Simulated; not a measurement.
Reactions of H6S2Si2, SMILES `[SiH3]SS[SiH3]`.

Calculated with an electronic-structure code (gas phase, PBE0-D4/def2-TZVP geometries, no zero-point term in ΔE). CBS: MP2 limit from def2 TZ/QZ plus the TZ coupled-cluster correction, frozen cores. This one scheme is used for every species. Double bonds are as drawn, so ΔE can hold a change between cis and trans. No spin–orbit coupling; open shells (•) take unrestricted orbitals. For Br, Ga outer-core shells are correlated without core-valence functions, which leaves a few kJ/mol of doubt a bond. Scalar relativity is left out up to krypton. One conformer a species, not always the lowest.

Q: Order these by ΔE at CCSD(T)/CBS, lowest first. (Estimate.)
A. `[SiH3]SS[SiH3]` + `CN[SiH2]F` → `CN([SiH3])[SiH2]F` + `[SiH3]SS`
B. `[SiH3]SS[SiH3]` → 2 `[SiH3][S]`•
C. `[SiH3]SS[SiH3]` + `BO` → `BO[SiH3]` + `[SiH3]SS`
D. `[SiH3]SS[SiH3]` + `C[CH2][Al]([OH])[F]` → `[OH][Al]([F])[SiH3]` + `CCSS[SiH3]`
E. `[SiH3]SS[SiH3]` + `N=CS` → `[SiH3]/N=C\S` + `[SiH3]SS`
F. `[SiH3]SS[SiH3]` + `[OH][Ga]([OH])[Br]` → `[OH][Ga]([Br])[O][SiH3]` + `[SiH3]SS`
G. `[SiH3]SS[SiH3]` + `CC(=N)[SiH3]` → `C/C([SiH3])=N\[SiH3]` + `[SiH3]SS`

A: F (-37.4 kJ/mol), C (-19.2 kJ/mol), A (+10.4 kJ/mol), E (+24.2 kJ/mol), G (+37.1 kJ/mol), D (+69.9 kJ/mol), B (+280.2 kJ/mol).

Largest T1 diagnostic: 0.015, for `[SiH3]/N=C\S`.

Wall times of runs on species here: PBE0-D4/def2-TZVP vibrational analysis (12 runs), 13 s to 9.5 min each. They ran on 2 to 4 threads of various AMD EPYC, Arm Neoverse and Intel Xeon processors (where recorded), plus one NVIDIA H100 GPU for one of the runs. Some shared hosts and GPUs; development build.
